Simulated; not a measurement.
Input file for the program: U-wB97X-V/def2-TZVPPD on H3Si (SMILES [SiH3]). The basis file is the Basis Set Exchange's JSON of that set.

Input:
```yaml
crystal:
  periodic: [false, false, false]
  atoms:
    - {symbol: Si, position_ang: [0.00002922, 0.00000000, -0.34275868]}
    - {symbol: H, position_ang: [1.42120882, -0.00000000, 0.11423666]}
    - {symbol: H, position_ang: [-0.71056902, 1.23078220, 0.11421101]}
    - {symbol: H, position_ang: [-0.71056902, -1.23078220, 0.11421101]}
basis:
  gaussian:
    orbitals: def2-TZVPPD.json
hamiltonian:
  xc: {name: wB97X-V}
magnetization: {spin_polarized: true, initial_magnetization: 1}
```

Problem. What total energy does the run end on?

Solution. -291.1854 hartree.

Problem. How many basis functions does it have, and what does it roughly cost on one machine?

Solution. 99 functions; very roughly 6 core-seconds.
